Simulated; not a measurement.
Two isomers of C2H8OSSi: A = `[SiH3]OCCS`, B = `[SiH3]COCS`.

Isolated molecules relaxed with PBE0-D4/def2-TZVP; ΔE leaves out vibrations. CCSD(T)/CBS is the MP2 limit (def2-TZVPP, def2-QZVPP) plus CCSD(T) − MP2 in def2-TZVPP, frozen cores. DFT in def2-TZVPP. B3LYP here is the variant with VWN-RPA as its local correlation; programs differ in this. Each species was taken in one conformer, which may not be the lowest.

Q: Which isomer does CCSD(T)/CBS put lower? Give the gap. (An estimate is asked.)

A: Computed: A, by 142.4 kJ/mol.

Q: Give E(B) − E(A) in kJ/mol with HF/def2-TZVPP, CCSD/def2-TZVPP, B3LYP, BLYP-D4, r2SCAN-D4, LDA (SPW92), CCSD(T)/def2-SVP. (An estimate is asked.)

A: the program gave: HF/def2-TZVPP 156.5, CCSD/def2-TZVPP 143.8, B3LYP 135.3, BLYP-D4 126.1, r2SCAN-D4 133.2, LDA (SPW92) 119.4, CCSD(T)/def2-SVP 129.1. None reverses the order clearly.

Q: Does the order hold for the free energy at 298.15 K (harmonic terms from PBE0-D4)? (Estimate.)

A: Computed: Yes: G(B) − G(A) = +142.3 kJ/mol, for one conformer each. Modes under 60 cm⁻¹, often nearly free rotors, make the harmonic entropy too high.

Largest T1 diagnostic: 0.012.

In def2-TZVPP, CCSD(T) changes the Hartree–Fock value by −16.2 kJ/mol (the triples alone add −3.5 kJ/mol) and MP2 changes it by −9.7 kJ/mol. Leaving LDA and LC-ωPBE aside and taking each functional with its dispersion term where it has one, the values, not all of them listed here, spread over 25.1 kJ/mol, from revPBE-D4 to BHLYP-D4.

Wall-clock times of runs on species here (13 atoms): BLYP-D4/def2-TZVPP single point (2 runs), 2.4 to 3 s each; BHLYP-D4/def2-TZVPP single point (2 runs), 3.6 to 5 s each; CCSD(T)/def2-SVP single point (2 runs), 7 to 9.6 s each; CCSD(T)/def2-TZVPP single point (2 runs), 3.9 to 5.9 min each. They ran on 4 threads of Arm Neoverse V2 (where recorded). Some hosts were shared, so the times are rough. The program was a development build.
